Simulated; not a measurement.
Reaction (cleavage of the Si–B bond): `CB(C)[SiH2]Cl` + `C=CCN` → `C=CCN[SiH2]Cl` + `CBC`

Calculated with an electronic-structure code (gas phase, PBE0-D4/def2-TZVP geometries, no zero-point term in ΔE). CBS: MP2 limit from def2 TZ/QZ plus the TZ coupled-cluster correction, frozen cores. DFT in def2-TZVPP. B3LYP here is the variant with VWN-RPA as its local correlation; programs differ in this. Each species was taken in one conformer, which may not be the lowest.

`CB(C)[SiH2]Cl`:

```xyz
13

C    -0.151   -0.875    1.393
B     0.083   -0.197    0.013
C     0.850   -0.922   -1.137
Si   -0.615    1.668   -0.353
Cl   -1.402    2.571    1.339
H    -1.185   -1.256    1.351
H     0.493   -1.735    1.593
H    -0.141   -0.188    2.242
H     0.633   -0.583   -2.153
H     1.911   -0.684   -0.957
H     0.776   -2.012   -1.090
H     0.450    2.572   -0.868
H    -1.702    1.643   -1.373
```

`C=CCN`:

Z-matrix (Å, degrees):
```
C
C 1 1.493
N 1 1.460 2 110.9
H 1 1.104 2 108.2 3 -124.6
H 1 1.094 2 109.2 3 119.5
C 2 1.324 1 125.0 3 -124.3
H 2 1.090 1 115.8 3 56.6
H 3 1.013 1 110.2 2 -176.0
H 3 1.013 1 110.1 2 -58.7
H 6 1.084 2 121.7 1 -178.7
H 6 1.086 2 121.3 1 1.3
```

`C=CCN[SiH2]Cl`:

```xyz
14

C     1.750    1.494   -0.156
C     0.469    1.657   -0.450
C    -0.615    0.656   -0.201
N    -0.189   -0.507    0.540
Si   -0.690   -2.093    0.205
Cl   -2.664   -2.497    0.693
H     2.113    0.574    0.289
H     2.477    2.270   -0.363
H     0.135    2.586   -0.907
H    -1.455    1.166    0.293
H    -1.014    0.324   -1.169
H     0.144   -0.290    1.468
H     0.136   -3.017    1.010
H    -0.598   -2.323   -1.253
```

`CBC`:

```xyz
10

C    -0.214   -1.355    0.162
B     0.465   -0.042   -0.329
C    -0.057    1.381    0.031
H     0.415   -1.720    0.990
H    -0.202   -2.159   -0.578
H    -1.223   -1.234    0.562
H     1.443   -0.131   -1.025
H     0.737    2.115    0.187
H    -0.765    1.417    0.862
H    -0.599    1.729   -0.863
```

Task: Is it downhill or uphill in electronic energy at CCSD(T)/CBS, and by how much? (Best estimate.)

Result: The calculation gave: Downhill: ΔE = -0.92 eV.

Task: What do these levels give: ωB97X-V, ωB97M-V, r2SCAN, PBE0, B3LYP, MP2/def2-TZVPP, SCS-MP2/def2-TZVPP, CCSD/def2-TZVPP, CCSD(T)/def2-TZVPP, HF/CBS(def2), MP2/CBS(def2), CCSD/CBS(def2)? (Estimate.)

Result: the program gave: ωB97X-V -0.91, ωB97M-V -0.96, r2SCAN -0.90, PBE0 -0.83, B3LYP -0.92, MP2/def2-TZVPP -1.00, SCS-MP2/def2-TZVPP -0.99, CCSD/def2-TZVPP -0.93, CCSD(T)/def2-TZVPP -0.91, HF/CBS(def2) -1.06, MP2/CBS(def2) -1.00, CCSD/CBS(def2) -0.93 eV.

Largest T1 diagnostic among the species: 0.010.

From PBE to PBE0 (25 % exact exchange), in def2-TZVPP and without D4, ΔE moves by −0.06 eV. In def2-TZVPP, CCSD(T) changes the Hartree–Fock value by +0.13 eV (the triples alone add +0.01 eV) and MP2 changes it by +0.05 eV.

Wall times of runs on species here (10 to 14 atoms): PBE0-D4/def2-TZVPP single point (4 runs), 1.9 to 17 s each on 2 to 4 threads, plus one NVIDIA H100 GPU for one of the runs; B97M-V/def2-TZVPP single point (2 runs), 6 to 8 s each on 2 threads; wB97X-V/def2-TZVPP single point (4 runs), 5.5 to 18 s each on 2 to 4 threads, plus one NVIDIA H100 GPU for one of the runs; PBE0-D4/def2-TZVP relaxation (4 runs), 14 s to 2 min each on 2 to 4 threads, plus one NVIDIA H100 GPU for one of the runs; CCSD(T)/def2-TZVPP single point (4 runs), 20 s to 4.1 min each on 2 to 4 threads, plus one NVIDIA H100 GPU for one of the runs; PBE0-D4/def2-TZVP vibrational analysis (2 runs), 86 to 88 s each on 2 threads. They ran on AMD EPYC 7R13 or Arm Neoverse V1 (where recorded). Some hosts and some GPUs were shared, so the times are rough. The program was a development build.
